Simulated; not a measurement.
Results of a calculation; reference values are marked as such.
All-electron atom: Sn in [Kr] 4d10 5s2 5p2 (the NIST ground configuration). Code: a radial shooting solver on a logarithmic mesh with Libxc functionals. Model: scalar-relativistic Kohn-Sham, SCAN, spin-unpolarised, spherical densities, finite nucleus; meta-GGA in the generalised Kohn-Sham scheme; Fermi nuclear charge, rms radius 4.6519 fm.

Normalised radial functions P(r) = r R(r), r in bohr:

r	3d	4d	5p
0.002448	0.0001	0.0000	0.0012
0.003292	0.0002	0.0001	0.0020
0.00439	0.0004	0.0001	0.0032
0.005902	0.0008	0.0003	0.0054
0.007936	0.0018	0.0007	0.0090
0.01067	0.0042	0.0016	0.0148
0.01434	0.0094	0.0035	0.0237
0.01929	0.0206	0.0078	0.0369
0.02593	0.0444	0.0168	0.0548
0.03486	0.0926	0.0349	0.0766
0.04687	0.1852	0.0696	0.0976
0.06251	0.3445	0.1289	0.1075
0.08405	0.6066	0.2245	0.0920
0.113	0.9742	0.3530	0.0366
0.1519	1.3965	0.4839	-0.0548
0.2043	1.7322	0.5419	-0.1409
0.2746	1.8008	0.4273	-0.1515
0.3692	1.5029	0.0818	-0.0393
0.4964	0.9564	-0.4248	0.1467
0.6674	0.4359	-0.8736	0.2570
0.8901	0.1378	-1.0360	0.1703
1.197	0.0255	-0.8830	-0.0949
1.609	0.0024	-0.5736	-0.3964
2.163	0.0001	-0.2873	-0.5750
2.908	0.0000	-0.1059	-0.5870
3.91	0.0000	-0.0265	-0.4594
5.257	0.0000	-0.0044	-0.2686
7.068	0.0000	-0.0004	-0.1136
9.503	0.0000	0.0000	-0.0325

3d: eigenvalue -477.53 eV, 0 radial nodes, <r> = 0.315 bohr, 90 % of the charge inside 0.495 bohr. 4d: eigenvalue -26.550 eV, 1 radial node at r = 0.389 bohr, <r> = 1.10 bohr, 90 % of the charge inside 1.71 bohr. 5p: eigenvalue -3.740 eV, 3 radial nodes at r = 0.128, 0.395, 1.09 bohr, <r> = 3.23 bohr, 90 % of the charge inside 4.97 bohr.

Timing: the run behind this took 0.13 s of wall time on one thread (processor not recorded).
